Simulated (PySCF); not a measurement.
## input.py for At³⁺

The script input.py:

```python
from pyscf import gto, scf, mp

mol = gto.M(
    atom='At 0 0 0',
    basis='sbkjc',
    ecp={'At': 'sbkjc'},
    charge=3,
    spin=2,
    verbose=3,
)
mf = scf.UHF(mol)
mf.kernel()
mp.MP2(mf).kernel()
mf.dip_moment()
print('orbital energies (hartree):', [e[max(0, n-3):n+3].round(4) for e, n in zip(mf.mo_energy, mol.nelec)])
```

```bash
$ OMP_NUM_THREADS=1 python input.py
```

The log (some set-up lines and the per-cycle HOMO/LUMO lines with their warnings removed):

```
converged SCF energy = -8.89428606123555  <S^2> = 2  2S+1 = 3
E(UMP2) = -8.9002926003852  E_corr = -0.00600653914964771
E(SCS-UMP2) = -8.90146187403844  E_corr = -0.00717581280289149

WARN: System has nonzero charge 3; the dipole moment is origin-dependent.
Location of origin: [0. 0. 0.]

Dipole moment(X, Y, Z, Debye): -0.00000, -0.00000,  0.00000
orbital energies (hartree): [array([-2.0197, -1.397 , -1.397 , -1.0604, -0.41  , -0.4046]), array([-1.8278, -1.0077, -0.9551, -0.9551])]
```

In short: E(SCF) = -8.894286 Eh, E(MP2) − E(SCF) = -0.00601 Eh.

Hardware: Arm Neoverse N1, 1 thread, shared host. Wall time 1.1 s, peak memory 0.11 GiB.

No search for the lowest solution was made.
